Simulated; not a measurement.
An input meant for MoO₅H₄ (charge 0, singlet).

```yaml
crystal:
  periodic: [true, true, true]
  atoms:
    - {symbol: Mo, position_ang: [-0.263474, 0.316866, 0.052652]}
    - {symbol: O, position_ang: [-0.228608, 1.454931, -1.468646]}
    - {symbol: O, position_ang: [-0.587016, -1.123682, -1.259997]}
    - {symbol: O, position_ang: [-1.528009, 0.944181, 0.972760]}
    - {symbol: O, position_ang: [0.884041, -0.692736, 1.204375]}
    - {symbol: O, position_ang: [-1.111006, -1.832286, -0.095929]}
    - {symbol: H, position_ang: [1.745045, -0.371594, 1.524231]}
    - {symbol: H, position_ang: [0.994823, 1.416963, 0.402197]}
    - {symbol: H, position_ang: [-0.308105, -2.297962, 0.253682]}
    - {symbol: H, position_ang: [0.402310, 2.185339, -1.585326]}
basis:
  gaussian: {orbitals: def2-mTZVP}
magnetization: {spin_polarized: true, initial_magnetization: 0}
hamiltonian: {xc: {name: wB97}}
scf: {omitted_lower_state_checks: [starts]}
```

```sh
$ dft run in.yaml --threads 4 --pin off --events-out ev --progress --plain --max-ram 8704MiB
```

Output, abridged:

```
Error: YAML parse error: error: line 2 column 3: crystal: missing field `lattice` (a structure is typed as `lattice` and `atoms`, a molecule's as `atoms` in Å alone, or read from a run's directory, `checkpoint`)
 --> <input>:2:3
1 | crystal:
2 |   periodic: [true, true, true]
3 |   atoms:
4 |     - {symbol: Mo, position_ang: [-0.263474, 0.316866, 0.052652]}
```

(1) What is wrong with this run?

## Answers

(1) The species is marked periodic without a cell. The input was rejected before any iteration.

Cost: the run behind this (10 atoms in its input) lasted 0.05 s of wall time on 4 threads of Arm Neoverse V2. The host was shared, and the program was a development build.
